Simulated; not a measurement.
Isolated molecules relaxed with PBE0-D4/def2-TZVP; ΔE leaves out vibrations. CCSD(T)/CBS adds triple-zeta CCSD(T) − MP2 to the extrapolated MP2 energy (def2 sets, frozen cores). This one scheme is used for every species. Functionals use def2-TZVPP. B3LYP here is the variant with VWN-RPA as its local correlation; programs differ in this. Each species was taken in one conformer, which may not be the lowest.

Consider the formal exchange of groups at a C–N bond: `NC1BN1` + `[SiH3]Cl` → `Cl[SiH2]C1BN1` + NH₃.

`NC1BN1`:

```xyz
9

N    -0.571    1.331    0.060
C    -0.532   -0.080   -0.108
B     0.600   -0.842   -0.856
N     0.547   -0.900    0.488
H     0.311    1.777   -0.150
H    -0.870    1.613    0.986
H    -1.528   -0.514   -0.017
H     1.219   -1.182   -1.808
H     0.824   -1.202    1.405
```

`[SiH3]Cl`:

```xyz
5

Si    0.079    0.098    0.026
Cl   -1.179   -1.470   -0.394
H    -0.487    1.328   -0.574
H     1.408   -0.196   -0.556
H     0.179    0.240    1.497
```

`Cl[SiH2]C1BN1`:

```xyz
10

Cl   -2.336   -1.461   -1.217
Si   -0.701   -1.222    0.015
C    -0.268    0.576    0.104
B     0.975    1.170   -0.657
N     1.064    0.933    0.658
H     0.437   -1.989   -0.552
H    -1.071   -1.808    1.330
H    -1.082    1.261    0.352
H     1.529    1.583   -1.615
H     1.453    0.958    1.581
```

NH₃:

```xyz
4

N     0.130    0.248    0.035
H     0.734   -0.530    0.270
H    -0.694    0.171    0.618
H    -0.170    0.112   -0.923
```

| level | ΔE (kJ/mol) | difference from CCSD(T)/CBS |
| --- | --- | --- |
| PBE-D4 | -53.1 | 7.2 |
| B3LYP-D4 | -54.6 | 5.7 |
| PBE | -49.4 | 10.9 |
| PBE0 | -51.5 | 8.8 |
| HF/def2-TZVPP | -47.9 | 12.4 |
| CCSD/def2-TZVPP | -55.8 | 4.5 |
| HF/def2-QZVPP | -48.1 | 12.2 |
| MP2/def2-QZVPP | -63.5 | -3.2 |
| MP2/CBS(def2) | -64.9 | -4.6 |
| CCSD/CBS(def2) | -59.3 | 1.0 |
| CCSD(T)/CBS | -60.3 | 0 |

Largest T1 diagnostic among the species: 0.013.

In def2-TZVPP, CCSD(T) changes the Hartree–Fock value by −8.9 kJ/mol (the triples alone add −1.0 kJ/mol) and MP2 changes it by −13.5 kJ/mol. The D4 term adds −5.8 kJ/mol with B3LYP and −3.5 kJ/mol with PBE0; it sums over pairs of atoms, weighted by their polarisabilities, and B3LYP, whose exchange is more repulsive, gets the larger term.

CCSD(T)/CBS has its own doubt, a few kJ/mol and more with outer-core shells, so smaller differences from it don't rank the levels.

Wall times of runs on species here (4 to 10 atoms): PBE-D4/def2-TZVPP single point (4 runs), 1.1 to 1.7 s each on 2 to 4 threads; PBE0-D4/def2-TZVPP single point (4 runs), 0.46 to 1.9 s each on 2 to 4 threads; CCSD(T)/def2-TZVPP single point (4 runs), 1.6 to 27 s each on 2 to 4 threads, plus one NVIDIA H100 GPU for one of the runs; PBE0-D4/def2-TZVP vibrational analysis (2 runs), 7.5 to 13 s each on 2 threads; PBE0-D4/def2-TZVP relaxation (4 runs), 2.4 to 29 s each on 2 to 4 threads; CCSD(T)/def2-QZVPP single point (3 runs), 10 to 24 s each on 2 threads, plus one NVIDIA H100 GPU for one of the runs. They ran on AMD EPYC 7R13 or Intel Xeon 6975P-C (where recorded). Some hosts and some GPUs were shared, and the program was a development build.
